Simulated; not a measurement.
Coupled-cluster diagnostics for Cu2F2 (the lowest singlet isomer of a short search).

Geometry of the singlet (PBE-D4/def2-SVP):

| atom | x (Å) | y (Å) | z (Å) |
| --- | --- | --- | --- |
| Cu1 | -0.229 | -0.234 | 0.527 |
| Cu2 | 0.680 | 0.710 | -1.438 |
| F3 | 0.036 | 0.314 | 2.163 |
| F4 | -0.486 | -0.790 | -1.252 |

Correlated methods freeze 20 core orbitals. Another isomer (singlet) lies 0.08 eV lower at PBE0-D4/def2-TZVP.

(1) Estimate the CCSD(T) correlation energy, the shares of MP2 and (T), T1 and the reference's ⟨S²⟩ for: charge 0, singlet, own geometry in def2-TZVPP; and the rough time on 4 threads of Arm Neoverse V2 on a shared host.

Answers

(1) 
| state | basis | correlation (eV) | MP2 share (%) | (T) share (%) | T1 | ⟨S²⟩ (pure) | wall time | remarks |
| --- | --- | --- | --- | --- | --- | --- | --- | --- |
| charge 0, singlet, own geometry | def2-TZVPP | -39.630 | 106.0 | 3.9 | 0.031 | 0.00 (0.00) | 25 s | restricted SCF unstable |
Customary marks for T1 are 0.02 (closed shells), 0.045 (open shells) and about 0.05 (3d metals). T1 exceeds 0.02 in 1 of 1 rows and 0.045 in 0; the higher it lies, the less the single-reference result can be trusted.
